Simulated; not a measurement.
Results of a calculation; reference values are marked as such.
Rh V, configuration [Ar] 3d10 4p6 4d7 (not the ground configuration).

Code: a radial shooting solver on a logarithmic mesh with Libxc functionals. Model: scalar-relativistic Kohn-Sham, SCAN, spin-polarised, spherical densities, finite nucleus; open shells are filled with parallel spins first (spin-orbit coupling, left out, can overturn this in heavy ions); meta-GGA in the generalised Kohn-Sham scheme; Fermi nuclear charge, rms radius 4.4945 fm.

Energy parts (eV):
total: -129936.697
kinetic: 134569.449
electron-nucleus: -311225.761
Hartree: 50451.444
exchange-correlation: -3731.830

Orbitals (lengths in bohr, moments of r in powers of bohr; r(max) is where P^2 peaks):
| orbital | occ. | eigenvalue (eV) | <r^2> | <r> | r(max) |
|---|---|---|---|---|---|
| 1s up | 1 | -23150.20 | 0.001438 | 0.03263 | 0.02118 |
| 1s down | 1 | -23150.19 | 0.001438 | 0.03263 | 0.02118 |
| 2s up | 1 | -3424.464 | 0.02371 | 0.1418 | 0.1196 |
| 2s down | 1 | -3423.777 | 0.02371 | 0.1418 | 0.1196 |
| 2p up | 3 | -3072.209 | 0.01870 | 0.1237 | 0.09580 |
| 2p down | 3 | -3071.652 | 0.01869 | 0.1237 | 0.09579 |
| 3s up | 1 | -668.9073 | 0.1735 | 0.3893 | 0.3508 |
| 3s down | 1 | -668.5976 | 0.1734 | 0.3894 | 0.3509 |
| 3p up | 3 | -551.9651 | 0.1762 | 0.3895 | 0.3443 |
| 3p down | 3 | -551.5751 | 0.1762 | 0.3895 | 0.3444 |
| 3d up | 5 | -366.0271 | 0.1633 | 0.3697 | 0.2918 |
| 3d down | 5 | -365.3284 | 0.1631 | 0.3696 | 0.2920 |
| 4p up | 3 | -109.1420 | 1.235 | 1.042 | 0.9342 |
| 4p down | 3 | -105.3165 | 1.235 | 1.042 | 0.9303 |
| 4d up | 5 | -59.0078 | 1.860 | 1.265 | 1.069 |
| 4d down | 2 | -55.5994 | 1.910 | 1.279 | 1.067 |

The highest occupied level is 4d down at -55.599 eV. Spin moment in Bohr magnetons: 3. The electron density at the nucleus is 1.233e+05 e/bohr^3 (large components only). The spin density at the nucleus is -0.109 e/bohr^3 (1s -0.104, 2s -1.216, 3s 1.212). Summed over all electrons, <r^2> = 23.73 bohr^2, which gives a Langevin (diamagnetic) susceptibility term of -18.8 x 10^-6 cm^3/mol. The density falls to 0.001 e/bohr^3 at r = 2.98 bohr.

Timing: the run behind this took 0.23 s on one thread (processor not recorded).
